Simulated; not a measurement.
Values are calculated unless marked as measured or tabulated.
Ionisation of the dubnium ion Db13+, [Rn] 5f6, to Db14+, [Rn] 5f5, under several functionals. Dirac Kohn-Sham, spin-unpolarised, spherical densities, finite nucleus; open shells fill j = l - 1/2 first; a radial shooting solver on a logarithmic mesh with Libxc functionals.

functional	E(Db13+) (hartree)	Exc (hartree)	IE (eV)	-e(HOMO) (eV)	<r> HOMO (bohr)	IE error (eV)
AM05	-39648.4081	-587.6965	280.92	235.78	1.192	+6.9
B86b exchange with PBE correlation	-39668.6010	-608.0586	280.82	235.65	1.193	+6.8
exchange-only LDA	-39636.5599	-575.7732	278.75	234.08	1.195	+4.8
BLYP	-39668.0196	-607.4641	280.39	235.42	1.195	+6.4
exchange-only B88	-39662.7410	-602.1707	278.96	234.15	1.195	+5.0

NIST Atomic Spectra Database: 274 eV (theoretical). Closest: exchange-only LDA. The Delta-SCF values span 2.17 eV, the total energies 32.04 hartree. The highest occupied level is 6p3/2. Spin polarisation and multiplet splitting are left out, so open shells lie too high by an amount that depends on their filling.

Beside tabulated values, note that spin-unpolarised runs miss the spin-polarisation part of the exchange energy of open shells.

Run times: 10 timed runs behind this took 0.16 to 0.17 s of wall time each (median 0.17 s), on one thread (processor not recorded).
